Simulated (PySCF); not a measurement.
Compound: C₆H₆O₂S (charge +1 and doublet state).
Geometry (GFN2-xTB, Å), atoms numbered from 1 in this order:
```xyz
15
C6H6O2S angstrom
C     -0.660   -2.732    0.136
C     -0.630   -1.406    0.412
C      0.161   -0.488   -0.295
C      0.839    0.311   -0.898
C      1.570    1.422   -1.492
O      1.421    2.534   -1.061
O      2.347    1.050   -2.481
S     -1.630   -0.800    1.726
C     -1.278    0.953    1.730
H     -1.281   -3.408    0.700
H     -0.059   -3.146   -0.659
H      2.831    1.798   -2.872
H     -0.218    1.125    1.912
H     -1.546    1.394    0.770
H     -1.871    1.400    2.525
```

The hyperfine couplings belong to this conformer and change with its torsions.

The species is `[CH2+][C](C#CC(=O)O)SC` [radical] (charge +1).

Method used: UKS B3LYP, pcH-1 on C H O S, non-relativistic, mean-field spin-orbit, GIAO (PySCF). Geometry: GFN2-xTB, one conformer, isolated ion. A GFN2-xTB geometry isn't a minimum of the functional, and hyperfine couplings can be far from their values at a DFT geometry, by a factor of two or more for some ions and for spin on atoms past the first row. Stability of the SCF solution: not tested.

Task: Give the principal g shifts and their parts.

Result: 
```
                    Δg (ppt)      1      2      3
relativistic mass correction  -0.20  -0.20  -0.20
            gauge correction   0.00   0.04   0.05
   orbital Zeeman/spin–orbit   0.08   9.65  17.75
                       total  -0.13   9.49  17.60
```

So g = 2.00219, 2.01180, 2.01992 and g_iso = 2.01130; the tensor is rhombic: the two nearest values differ by 46 % of g3 − g1. Axes: g3 points within 13° of the C1–C2 bond.

Task: At 9.393 GHz, how far is the centre of the isotropic spectrum from where a free electron (g = 2.002319) resonates?

Result: B = hν/(g μB) with μB/h = 13.99624 MHz/mT gives 335.17 mT for the free electron and 333.67 mT at g_iso, 1.50 mT lower.

Task: How much does each term add to the isotropic shift?

Result: The orbital-Zeeman/spin–orbit term 9.16, the mass correction -0.20 and the gauge correction 0.03 ppt, for a total of 8.98 ppt. The orbital-Zeeman/spin–orbit term is the largest in size. The mass correction is the same along every axis, so the anisotropy comes from the other two: their spans along these axes are 0.05 (gauge) and 17.67 ppt (orbital Zeeman/spin–orbit).

Task: What are the electron Larmor frequencies g μB B/h along the three axes at 350 mT?

Result: 9.8081, 9.8552, 9.8949 GHz for g1, g2 and g3, a range of 86.8 MHz.

Task: In a frozen sample, at which fields do the three g values resonate at 9.5, 34, 94 and 263 GHz (hyperfine left aside), and which band first spreads them over more than twice a line width of 0.5 mT?

Result: 
```json
{"band": "X", "GHz": "9.5", "B(g3) mT": "336.03", "B(g2) mT": "337.39", "B(g1) mT": "339.01", "spread mT": "2.98"}
{"band": "Q", "GHz": "34.0", "B(g3) mT": "1202.63", "B(g2) mT": "1207.48", "B(g1) mT": "1213.28", "spread mT": "10.65"}
{"band": "W", "GHz": "94.0", "B(g3) mT": "3324.93", "B(g2) mT": "3338.34", "B(g1) mT": "3354.37", "spread mT": "29.44"}
{"band": "J", "GHz": "263.0", "B(g3) mT": "9302.73", "B(g2) mT": "9340.25", "B(g1) mT": "9385.10", "spread mT": "82.37"}
```

The spread grows in proportion to the frequency. X band is the first where it exceeds 1.0 mT.

The Mulliken spin populations are largest on S8 (+0.54), C1 (+0.50) and C2 (-0.07). The positive populations add up to 1.14 and the negative ones to -0.14, together 2S = 1.

The HOMO–LUMO gaps are 4.63 eV among the α and 1.88 eV among the β orbitals.

The SMILES draws the unpaired electron on C2; the largest computed Mulliken spin population is on S8 (0.54 against -0.07).

Timing: the PySCF run behind this (15 atoms in its input) needed 2.3 min of wall time on one thread of Arm Neoverse V1, with a peak memory of 1 GiB. The host was shared with other jobs.
